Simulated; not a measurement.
# Ligand exchange: BH(CH3)2 + In(CH3)2I → BH(CH3)I + In(CH3)3

Gas-phase species: BH(CH3)2, singlet; In(CH3)2I, singlet; BH(CH3)I, singlet; In(CH3)3, singlet. The partners trade CH3 for I: B–CH3 and In–I bonds give way to B–I and In–CH3.

Shapes, held fixed at every level: PBE0-D4/def2-TZVP. Programs: an electronic-structure code. Electronic energies: no zero-point or thermal term.

**Question.** Estimate ΔE of this reaction.

**Answer.** The highest level, CCSD(T)/def2-TZVPP, gives ΔE = +112.7 kJ/mol; the levels span +112.7 to +148.5. The column of differences is taken from that level and isn't an error. No measured value is set beside it here. For atoms past krypton def2 sets carry core potentials with scalar relativity. Outer-core shells of I, In are correlated, in sets that cover them unevenly. CCSD(T)/def2-TZVPP lies outside the range of the other correlated levels here, so it shouldn't be taken on trust.

```
               level                    kind  ΔE (kJ/mol)  less CCSD(T)/def2-TZVPP
       HF/def2-TZVPP            Hartree–Fock       +148.5                    +35.8
   PBE-D4/def2-TZVPP                     GGA       +117.1                     +4.4
r2SCAN-D4/def2-TZVPP                meta-GGA       +126.2                    +13.5
 B3LYP-D4/def2-TZVPP           global hybrid       +126.4                    +13.7
  PBE0-D4/def2-TZVPP           global hybrid       +124.8                    +12.1
  wB97M-V/def2-TZVPP  range-separated hybrid       +123.9                    +11.2
     CCSD/def2-TZVPP   coupled cluster or CI       +117.5                     +4.8
  CCSD(T)/def2-TZVPP   coupled cluster or CI       +112.7                      0.0
```

Timing: 27 timed runs behind this (inputs of 7 to 13 atoms) took 1.5 s to 6.6 min of wall time each (median 4.5 s), on 2 to 4 threads of AMD EPYC 7B13 (where recorded). Among them: PBE-D4/def2-TZVPP single point (4 runs), 1.5 to 4.5 s each; CCSD(T)/def2-TZVPP single point (4 runs), 30 s to 6.6 min each. The times give a sense of scale, and aren't a controlled comparison. Some hosts were shared with other jobs. The program was a development build.
